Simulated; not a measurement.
Zr V, 36 electrons, occupied as [Kr].

All-electron calculation, Dirac Kohn-Sham, PBE, spin-unpolarised, spherical densities, point nucleus. Program: a radial shooting solver on a logarithmic mesh with Libxc functionals.

Energy parts (eV):
total: -97855.668
kinetic: 101132.632
electron-nucleus: -234625.195
Hartree: 38709.230
exchange-correlation: -3072.335

Orbitals (lengths in bohr, moments of r in powers of bohr; <r^-3> diverges for s and p1/2; r(max) is where P^2 peaks; r(90%) holds 90 % of the orbital's charge):
orbital,occ.,eigenvalue (eV),<r^2>,<r^-3>,r(90%),r(max)
1s1/2,2,-17860.20,0.001853,-,0.0664,0.02414
2s1/2,2,-2511.576,0.03111,-,0.251,0.1371
2p1/2,2,-2302.670,0.02360,-,0.227,0.1070
2p3/2,4,-2216.817,0.02498,2035,0.233,0.1106
3s1/2,2,-447.3892,0.2408,-,0.678,0.4083
3p1/2,2,-369.6412,0.2412,-,0.689,0.3962
3p3/2,4,-355.9587,0.2522,328.2,0.705,0.4053
3d3/2,4,-218.9724,0.2449,46.54,0.724,0.3457
3d5/2,6,-216.4703,0.2486,44.57,0.729,0.3484
4s1/2,2,-95.5475,1.598,-,1.72,1.071
4p1/2,2,-74.0896,1.917,-,1.91,1.148
4p3/2,4,-72.1672,1.993,46.35,1.94,1.171
4d3/2,0,-40.5541,3.355,4.184,2.58,1.434
4d5/2,0,-40.3339,3.391,4.014,2.60,1.443
5s1/2,0,-33.3312,8.106,-,3.81,2.546

The highest occupied level is 4p3/2 at -72.167 eV. For comparison, the ionisation energy in NIST's Atomic Spectra Database is 80.35 eV (semi-empirical). In exact Kohn-Sham theory the highest level is minus the ionisation energy, but local and semilocal functionals leave it too shallow, through self-interaction and a potential that decays too fast; potentials with the right tail come closer. Summed over all electrons, <r^2> = 19.66 bohr^2, which gives a Langevin (diamagnetic) susceptibility term of -15.6 x 10^-6 cm^3/mol.

Cost: the run behind this needed 0.09 s of wall time on one thread (processor not recorded).
